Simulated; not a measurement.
**Question.** Name a neutral molecule of C, Cl, O, S, Si and H with LUMO energy (B3LYP/def2-TZVPP) between -0.50 and -0.20 eV and size of the dipole moment (B3LYP/def2-TZVPP) between 0.60 and 0.90 D (PBE0-D4/def2-TZVP geometry).

**Answer.** `OC[Si]1(Cl)CS1` (-0.47 eV, 0.84 D). Other molecules can fit too; these were computed, each in one conformer that needn't be the lowest.

B3LYP here is the variant with VWN-RPA as its local correlation; programs differ in this.

Wall time of a run on this molecule: PBE0-D4/def2-TZVP relaxation, 4.9 min. It ran on 4 threads of Intel Xeon at 2.5 GHz. Shared host; development build.
